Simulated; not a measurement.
`CO[Si](O)(O)O` and `C[Si](O)(O)O` differ in one atom or group.

PBE0-D4/def2-TZVP geometries, multiplicity 1. Each molecule was computed in one conformer, which needn't be the lowest.

```
                                          property  `CO[Si](O)(O)O`
                 LUMO energy (PBE/def2-TZVPP) / eV            -0.46
           HOMO–LUMO gap (ωB97M-V/def2-TZVPP) / eV            12.59
               HOMO energy (B3LYP/def2-TZVPP) / eV            -8.05
             HOMO energy (ωB97M-V/def2-TZVPP) / eV           -10.73
    zero-point energy (PBE0-D4/def2-TZVP) / kJ/mol            226.8
size of the dipole moment (ωB97M-V/def2-TZVPP) / D             0.24
```

(1) Give the same properties after the change, and the shifts. (Estimate.)

Answers

(1) The calculation gave: 
```
                                          property  `C[Si](O)(O)O`  shift
                 LUMO energy (PBE/def2-TZVPP) / eV           -0.25   0.21
           HOMO–LUMO gap (ωB97M-V/def2-TZVPP) / eV           13.08   0.49
               HOMO energy (B3LYP/def2-TZVPP) / eV           -8.47  -0.42
             HOMO energy (ωB97M-V/def2-TZVPP) / eV          -11.07  -0.34
    zero-point energy (PBE0-D4/def2-TZVP) / kJ/mol           210.1  -16.7
size of the dipole moment (ωB97M-V/def2-TZVPP) / D            1.44   1.20
```

With PBE0 the HOMO falls by 0.42 eV and the LUMO rises by 0.18 eV, so the gap widens by about 0.60 eV. PBE moves the HOMO by -0.47 eV and ωB97M-V by -0.34 eV. The zero-point energy changes by -16.7 kJ/mol with -3 modes. Dipoles are sizes alone; their direction can turn.

B3LYP here is the variant with VWN-RPA as its local correlation; programs differ in this.

Positive LUMOs are unbound, so they and the gaps depend on the basis.

Wall times of runs on species here (11 to 12 atoms): PBE0-D4/def2-TZVPP single point (2 runs), 1.5 to 3.4 s each; B97M-V/def2-TZVPP single point (2 runs), 3.5 to 11 s each; wB97M-V/def2-TZVPP single point (2 runs), 4.5 to 13 s each; PBE0-D4/def2-TZVP relaxation (2 runs), 25 to 28 s each; PBE0-D4/def2-TZVP vibrational analysis (2 runs), 68 s to 3.2 min each. They ran on 4 threads of Arm Neoverse V2 (where recorded). Some hosts were shared, so the times are rough. The program was a development build.
